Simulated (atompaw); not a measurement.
## Cutoff test, Ra (Z = 88), PAW (atompaw)

Ra (Z = 88), PAW, made with atompaw 4.2.0.5 (LDA (PW92), scalar-relativistic). Core [Rn], reference 6d0 7s1.75 7p0.25. Waves: 7s (bound): rc 3.00 bohr; 7s channel at 4.65 Ry: rc 3.00 bohr; 7p (bound): rc 3.00 bohr; 7p channel at 1.6 Ry: rc 3.00 bohr; 6d (bound, empty): rc 3.00 bohr; 6d channel at 1.35 Ry: rc 3.00 bohr. Local part: vpsmatchnc scheme with l = 3 at 0.5 Ry, radius 2.50 bohr. Core correction: smooth core density matched at 1.85 bohr. Augmentation charge: besselshape compensation charge, radius 2.20 bohr; PAW radius 3.00 bohr; waves and projectors: custom polynom vanderbiltortho.

The pseudo-atom Hamiltonian at the reference potential is diagonalised in spherical Bessel functions j_l(qr) that vanish at 20 bohr, with q² up to the cutoff. All-electron valence levels (Ry): 7s -0.2668, 7p -0.0908, 6d -0.1233.

How do the lowest levels (Ry) of each channel move with the cutoff, and are there ghosts?

```tsv
cutoff (Ry)	s #1	s #2	s #3	p #1	p #2	p #3	p #4	d #1	d #2	f #1	f #2	Σ f·Δε (mRy)
8	-4.4379	-0.2667	-0.0109	-1.2597	-0.0906	0.0411	0.1840	-0.1232	0.0361	0.0724	0.1723	0.3
10	-4.4501	-0.2668	-0.0109	-1.2607	-0.0907	0.0411	0.1840	-0.1232	0.0361	0.0723	0.1719	0.1
400	-5.3789	-4.2919	-0.2668	-1.2794	-0.8656	-0.0907	0.0411	-0.1233	0.0361	0.0708	0.1524	0.0
```

Result: ghost states, extra bound levels that the all-electron valence spectrum of the same l lacks: s at -73.2 eV, s at -58.4 eV, p at -17.4 eV, p at -11.8 eV (a true bound ghost makes a file unfit for plane-wave use); 10 mRy is reached at 6 Ry and 1 mRy at 6 Ry.

Timing: the atompaw run behind this took 19 s on one thread (processor not recorded).
